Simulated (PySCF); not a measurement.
Species: C₂H₈AlAsO.
SMILES with atom numbers: `[CH3:1][CH2:2][O:3][AlH:4][AsH2:5]` (hydrogens: H6, H7, H8 on C1; H9, H10 on C2; H11 on Al4; H12, H13 on As5)

Level of theory: PBE0-D3(BJ)/def2-SVP geometry optimisation, gas phase (PySCF).

List the bond lengths, angles and torsions at this level.

```csv
bond,length (bohr)
C1–C2,2.864
C2–O3,2.639
O3–Al4,3.214
Al4–As5,4.576
"C1–H6, C1–H7, C1–H8",2.081
"C2–H9, C2–H10",2.091
Al4–H11,3.006
"As5–H12, As5–H13",2.885
```

Bonds in one row agree within 0.02 bohr and their mean is given. A selection of angles:
```csv
angle,degrees
C2–C1–H6,110.3
C2–C1–H7,111.0
H6–C1–H7,108.3
C1–C2–O3,111.7
C1–C2–H9,109.5
O3–C2–H9,108.5
O3–C2–H10,111.0
H9–C2–H10,106.5
C2–O3–Al4,138.0
O3–Al4–As5,116.0
O3–Al4–H11,119.3
As5–Al4–H11,124.5
Al4–As5–H12,90.3
H12–As5–H13,92.9
```

Dihedral angles: C1–C2–O3–Al4 -93° (anticlinal); C2–O3–Al4–As5 -179° (antiperiplanar). The mirror-image conformer, all signs reversed, is as good.

As5 (arsenic bonded to Al and 2 H) is pyramidal (angles 92.9°, 90.4° and 90.3°, sum 273.7°, 0.96 Å off the plane of its three neighbours). O3 (oxygen bonded to Al and C) is bent (angle 138.0°). Al4 (aluminium bonded to As, O and H) is planar (angles 124.5°, 119.3° and 116.0°, sum 359.9°, 0.04 Å off the plane of its three neighbours).

Point group: C1 (no symmetry element, even within 0.4 Å). Whether it is a minimum is left open (no frequencies). The numbers are those of one conformer (C1–C2–O3–Al4 -93°, C2–O3–Al4–As5 -179°, O3–Al4–As5–H -143° and -50°).

Time and hardware: the PBE0-D3(BJ)/def2-SVP geometry optimisation behind this (13 atoms in its input) needed 2.3 min (wall time) on one thread of Intel Xeon Platinum 8488C, with a peak memory of 0.56 GiB. The host was shared, so the time is rough.
